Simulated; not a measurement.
The numbers below are computed, except where a source is named.
Species: Pm. Configuration: [Xe] 4f5 6s2.

Code: a radial shooting solver on a logarithmic mesh with Libxc functionals. Model: Dirac Kohn-Sham, OLYP, spin-unpolarised, spherical densities, finite nucleus; open shells are shared between the two j in proportion to 2j + 1; Fermi nuclear charge, rms radius 4.962 fm.

Energy parts (eV):
| part | energy |
|---|---|
| total | -272936.35 |
| kinetic | 295093.11 |
| electron-nucleus | -667752.54 |
| Hartree | 106077.50 |
| exchange-correlation | -6354.42 |

Orbitals (lengths in bohr, moments of r in powers of bohr; r(90%) holds 90 % of the orbital's charge):
orbital     occ.  eigenvalue (eV)  r(90%)
1s1/2          2        -44970.73  0.0419
2s1/2          2        -7313.629   0.153
2p1/2          2        -6926.870   0.136
2p3/2          4        -6366.780   0.144
3s1/2          2        -1595.568   0.382
3p1/2          2        -1429.708   0.375
3p3/2          4        -1316.971   0.393
3d3/2          4        -1028.919   0.365
3d5/2          6        -1004.443   0.371
4s1/2          2        -317.2602   0.852
4p1/2          2        -254.1046   0.884
4p3/2          4        -229.4715   0.926
4d3/2          4        -125.5993    1.03
4d5/2          6        -121.2125    1.04
4f5/2    2.14286          -2.5816    1.83
4f7/2    2.85714          -2.1048    1.88
5s1/2          2         -41.8979    2.07
5p1/2          2         -25.0144    2.38
5p3/2          4         -21.7200    2.52
6s1/2          2          -3.2239    6.65

The highest occupied level is 4f7/2 at -2.105 eV. The density falls to 0.001 e/bohr^3 at r = 5.32 bohr. The electron density at the nucleus is 4.927e+05 e/bohr^3.

The calculation behind this took 0.17 s on one thread (processor not recorded).
